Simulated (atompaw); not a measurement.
## Plane-wave convergence, PAW (atompaw) potential for plutonium (Pu)

```
Element                 : Pu (Z = 94)
Generator               : atompaw 4.2.0.5
Type                    : PAW
Functional              : LDA (PW92)
Relativity              : scalar-relativistic
Frozen core             : [Xe] 4f14 5d10
Valence charge          : 16
Reference configuration : 5f6 6s2 6p6 6d0 7s1 7p1
Partial waves           : 6s (bound): rc 1.95 bohr; 7s (bound): rc 2.90 bohr; 6p (bound): rc 2.25 bohr; 7p (bound): rc 2.70 bohr; 6d (bound, empty): rc 2.90 bohr; 6d channel at 1.6 Ry: rc 2.90 bohr; 5f (bound): rc 2.90 bohr; 5f channel at 0.65 Ry: rc 2.90 bohr
Local potential         : bessel scheme, radius 2.40 bohr
Core correction         : smooth core density matched at 2.65 bohr
Augmentation charge     : besselshape compensation charge, radius 2.10 bohr; PAW radius 2.90 bohr; waves and projectors: custom rrkj gramschmidtortho
```

The pseudo-atom Hamiltonian at the reference potential is diagonalised in spherical Bessel functions j_l(qr) that vanish at 20 bohr, with q² up to the cutoff. All-electron valence levels (Ry): 6s -3.7353, 7s -0.3686, 6p -1.7711, 7p -0.1287, 6d -0.1945, 5f -0.2679.

**Question.** How do the lowest levels (Ry) of each channel move with the cutoff, and are there ghosts?

**Answer.**

```
cutoff (Ry)     s #1     s #2     p #1     p #2    p #3     d #1     f #1  Σ f·Δε (mRy)
          8  -3.6815  -0.3684  -1.7419  -0.1151  0.0293  -0.1903   0.0147        1992.1
         12  -3.7319  -0.3686  -1.7656  -0.1233  0.0259  -0.1944  -0.2559         117.1
         18  -3.7351  -0.3686  -1.7709  -0.1285  0.0238  -0.1945  -0.2676           3.8
         21  -3.7351  -0.3686  -1.7709  -0.1286  0.0238  -0.1945  -0.2677           3.3
         30  -3.7352  -0.3686  -1.7711  -0.1287  0.0238  -0.1945  -0.2678           0.5
         40  -3.7353  -0.3686  -1.7711  -0.1287  0.0238  -0.1945  -0.2678           0.3
        400  -3.7353  -0.3686  -1.7711  -0.1287  0.0238  -0.1945  -0.2679           0.0
```

Result: no extra level below or beside the all-electron valence levels (s, p, d, f tested); 10 mRy is reached at 15 Ry and 1 mRy at 30 Ry.

Cost: the atompaw run behind this took 20 s of wall time on one thread (processor not recorded).
